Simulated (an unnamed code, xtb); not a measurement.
System: sum formula CoBrF, charge 0, multiplicity 4. The spin state was set by rule; other spins were not relaxed. SMILES: [Co]([F])[Br]

Atoms: Co1, F2, Br3. Bonds: Co1-F2, Co1-Br3.

Optimised bond lengths (Å) and angles (degrees) at several levels: GFN-FF with xtb; GFN1-xTB with xtb; GFN2-xTB with xtb; B3LYP-D3(BJ)/def2-TZVP with the unnamed code.

```csv
coordinate,GFN-FF,GFN1-xTB,GFN2-xTB,B3LYP-D3(BJ)/def2-TZVP
Co1-F2,1.687,1.665,1.634,___
Co1-Br3,2.202,2.189,2.115,___
F2-Co1-Br3,180.0,180.0,180.0,180.0
```

Question: Fill in the missing entries.

Answer: 
- Co1-F2, B3LYP-D3(BJ)/def2-TZVP: 1.755
- Co1-Br3, B3LYP-D3(BJ)/def2-TZVP: 2.227
